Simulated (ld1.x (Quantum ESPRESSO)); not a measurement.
Cutoff test, calcium, PAW

calcium, PAW, made with ld1.x (Quantum ESPRESSO) 7.5 (PBE, scalar-relativistic). Core [Ne], reference 3s2 3p6 3d0 4s2 4p0. Waves: 3s (bound): rcut 1.55, rcutus 2.15 bohr; 4s (bound): rcut 1.55, rcutus 2.15 bohr; 3p (bound): rcut 1.75, rcutus 1.90 bohr; 4p (bound, empty): rcut 1.75, rcutus 1.90 bohr; 3d (bound, empty): rcut 2.50, rcutus 2.65 bohr; 3d channel at 1.6 Ry: rcut 2.50, rcutus 2.65 bohr. Local part: all-electron potential smoothed inside 2.50 bohr (lloc = -1). Core correction: Bessel-smoothed model core inside 1.30 bohr. Augmentation charge: BESSEL, radius 1.10 bohr.

The pseudo-atom Hamiltonian at the reference potential is diagonalised in spherical Bessel functions j_l(qr) that vanish at 20 bohr, with q² up to the cutoff. All-electron valence levels (Ry): 3s -3.4612, 4s -0.2768, 3p -2.0586, 4p -0.1031, 3d -0.1431.

Question: How do the lowest levels (Ry) of each channel move with the cutoff, and are there ghosts?

Answer:

```csv
cutoff (Ry),s #1,s #2,p #1,p #2,p #3,d #1,d #2,f #1,f #2,Σ f·Δε (mRy)
8,-3.4472,-0.2408,-1.8746,-0.0812,0.0492,-0.1053,0.0462,0.0958,0.2086,1204.8
10,-3.4574,-0.2493,-1.9676,-0.0869,0.0472,-0.1340,0.0444,0.0958,0.2086,609.1
12,-3.4604,-0.2581,-2.0169,-0.0908,0.0458,-0.1416,0.0440,0.0958,0.2086,289.6
15,-3.4608,-0.2667,-2.0478,-0.0948,0.0445,-0.1430,0.0440,0.0958,0.2086,86.2
18,-3.4609,-0.2749,-2.0550,-0.0969,0.0438,-0.1431,0.0440,0.0958,0.2086,26.7
21,-3.4611,-0.2766,-2.0576,-0.0988,0.0432,-0.1432,0.0440,0.0958,0.2086,7.5
25,-3.4611,-0.2769,-2.0582,-0.1013,0.0423,-0.1432,0.0440,0.0958,0.2086,2.9
30,-3.4612,-0.2769,-2.0583,-0.1028,0.0419,-0.1432,0.0440,0.0958,0.2086,2.4
35,-3.4612,-0.2770,-2.0585,-0.1031,0.0418,-0.1433,0.0440,0.0958,0.2086,1.0
40,-3.4612,-0.2771,-2.0585,-0.1031,0.0417,-0.1433,0.0440,0.0958,0.2086,0.4
45,-3.4612,-0.2771,-2.0586,-0.1031,0.0417,-0.1433,0.0440,0.0958,0.2086,0.3
400,-3.4612,-0.2771,-2.0586,-0.1032,0.0417,-0.1433,0.0440,0.0958,0.2086,0.0
```

Result: no extra level below or beside the all-electron valence levels (s, p, d, f tested); 10 mRy is reached at 21 Ry and 1 mRy at 35 Ry.

The run behind this took 1.5 s of wall time on one thread (processor not recorded).
